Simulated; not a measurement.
Results of a calculation; reference values are marked as such.
Task: Coulomb parameter of the 5f shell of the fermium ion Fm2+ in the model configuration [Rn] 5f11 7s1, as a second difference U = [E(n + 1) + E(n - 1) - 2 E(n)] / (1)^2 with all orbitals relaxed. "Bare": the charge of the atom changes with n. "Screened": the 7s shell takes up the change at fixed total charge, which measures U(5f,5f) + U(7s,7s) - 2 U(5f,7s). Code: a radial shooting solver on a logarithmic mesh with Libxc functionals. Model: Dirac Kohn-Sham, PBEsol, spin-unpolarised, spherical densities, finite nucleus; open shells are shared between the two j in proportion to 2j + 1; Fermi nuclear charge, rms radius 5.89 fm (estimated from 0.836 A^(1/3) + 0.57 fm). Estimate both.

Result: U(bare) = 14.903 eV, U(screened by 7s) = 4.512 eV.

Run times: 5 timed runs behind this needed 0.21 to 0.22 s of wall time each (median 0.21 s), on one thread (processor not recorded).
